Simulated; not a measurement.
Reaction (cleavage of the Si–B bond): `B[SiH](C)Cl` + `BS` → `BS[SiH](C)Cl` + BH₃

Program: an electronic-structure code. Geometries: PBE0-D4/def2-TZVP. ΔE: electronic, gas phase. CBS: MP2 limit from def2 TZ/QZ plus the TZ coupled-cluster correction, frozen cores. This one scheme is used for every species. Functionals use def2-TZVPP. Each species was taken in one conformer, which may not be the lowest.

| level | ΔE (kJ/mol) |
| --- | --- |
| PBE0 | -66.6 |
| MP2/def2-SVP | -75.2 |

(1) What does CCSD(T)/CBS give? (An estimate is asked.)

Largest T1 diagnostic among the species: 0.015.

Answers

(1) Computed: -78.3 kJ/mol. The listed levels differ from it by 11.7, 3.1 kJ/mol.

From PBE to PBE0 (25 % exact exchange), in def2-TZVPP and without D4, ΔE moves by −6.0 kJ/mol. The D4 term adds −9.1 kJ/mol with B3LYP and −5.0 kJ/mol with PBE0; it sums over pairs of atoms, weighted by their polarisabilities, and B3LYP, whose exchange is more repulsive, gets the larger term.

B3LYP here is the variant with VWN-RPA as its local correlation; programs differ in this.

CCSD(T)/CBS has its own doubt, a few kJ/mol and more with outer-core shells, so smaller differences from it don't rank the levels.

Wall-clock times of runs on species here (4 to 11 atoms): CCSD(T)/def2-SVP single point (4 runs), 0.3 to 3.7 s each; PBE0-D4/def2-TZVP vibrational analysis (4 runs), 3.5 s to 2.7 min each. They ran on 2 to 4 threads of AMD EPYC 7R13 or Arm Neoverse V2 (where recorded). Some hosts were shared with other jobs. The program was a development build.
